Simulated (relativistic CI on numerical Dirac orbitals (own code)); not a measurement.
Method of calculation: Dirac-Coulomb-Breit CI, KLI orbitals optimised for each configuration, model QED (radiative potential, 1s self-energy scaled to tabulated hydrogen-like ionisation energies), unscaled Slater integrals (own radial code, finite nucleus).

The strongest absorption lines from the ground level of an ion, among the configurations computed and to levels below about 9720 eV (vacuum wavelength in Å, gf): 1.4591 (0.073), 1.7486 (0.00018), 3.9381 (1.9), 4.0643 (0.12).

**Question.** Which ion is it?
A. Ds XCVII
B. Og CV
C. Ds XCIX
D. No LXXXIX

**Answer.** A. Ds XCVII has 14 electrons and the ground level 3s²3p² ³P0; the strongest line goes to 3s²3p3d ³D°1. The pattern of lines fixes the number of electrons, and along that sequence the line energies rise steadily with the charge (about as its square where n changes within one kind of shell, about linearly where n is kept but much faster in heavy ions where fine structure, which grows about as Z⁴, sets the gap, and irregularly where shells cross), which fixes Z. Configurations outside the model, such as inner-shell arrays, can give stronger lines. At this charge energies of transitions that change n are usually good to better than 1 %, and those within a shell (Δn = 0) to a few per cent.

LS names give the leading component of a level, which can be under half, so a name can repeat, a term be missing and a line seem to break the LS rules.

Run time: the calculation behind this needed 0.77 s (wall time) on one thread (processor not recorded).
